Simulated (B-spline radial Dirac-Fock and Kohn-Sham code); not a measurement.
Cross section and asymmetry of the 6p1/2 subshell of Db⁴⁺

System: the Db⁴⁺ ion, 1s2 2s2 2p6 3s2 3p6 3d10 4s2 4p6 4d10 4f14 5s2 5p6 5d10 5f14 6s2 6p6 6d1 (predicted ground configuration). The computed 6p1/2 threshold is 102.0 eV; without correlation, outer thresholds are uncertain by 1 to 2 eV. With an open shell the threshold is an average over the terms of the final ion.

Input file task.json (cfg lists n, l and occupation; rrms is the nuclear radius in fm):

```json
{"items": [{
  "Z": 105,
  "q": 4,
  "cfg": [[1, 0, 2], [2, 0, 2], [2, 1, 6], [3, 0, 2], [3, 1, 6], [3, 2, 10], [4, 0, 2], [4, 1, 6], [4, 2, 10], [4, 3, 14], [5, 0, 2], [5, 1, 6], [5, 2, 10], [5, 3, 14], [6, 0, 2], [6, 1, 6], [6, 2, 1]],
  "A": 268,
  "rrms": 5.9599,
  "do": ["binding", "quiet", "photo", "scan"],
  "hv": [21.22, 60, 106.0, 138.0, 146.0, 388.0, 400, 600, 1486.9, 1900.0, 2984.4, 4070.0, 6000, 7340.0, 8047.8, 87800.0]
}]}
```

Run with: `python xray_run.py task.json out`

Level of theory: the independent-particle Dirac-Slater model, thresholds from Dirac-Fock; a B-spline atomic structure program. Interchannel coupling and autoionising resonances are not included, so magnitudes near threshold are approximate.

Task: How do σ and β run from threshold to 400 eV kinetic energy?

Result: The cross section shows no minimum in this range. It is largest at the lowest energy, 0.899 Mb. β ranges from 0.14 (at 400.0 eV) to 1.97.

```
kinetic energy (eV)  σ (Mb)     β
                1.5   0.899  1.97
                1.9   0.891  1.97
                2.3   0.881  1.97
                2.9   0.869  1.97
                3.7   0.853  1.97
                4.6   0.835  1.97
                5.7   0.812  1.96
                7.2   0.785  1.96
                9.0   0.752  1.95
               11.2   0.714  1.94
               14.0   0.669  1.92
               17.5   0.618  1.90
               21.9   0.561  1.88
               27.4   0.499  1.85
               34.2   0.432  1.81
               42.8   0.364  1.76
               53.5   0.296  1.70
               66.9   0.223  1.62
               83.7   0.167  1.51
              104.7   0.121  1.39
              130.9  0.0856  1.24
              163.6  0.0588  1.06
              204.6  0.0394  0.86
              255.8  0.0258  0.62
              319.9  0.0166  0.36
              400.0  0.0108  0.14
```
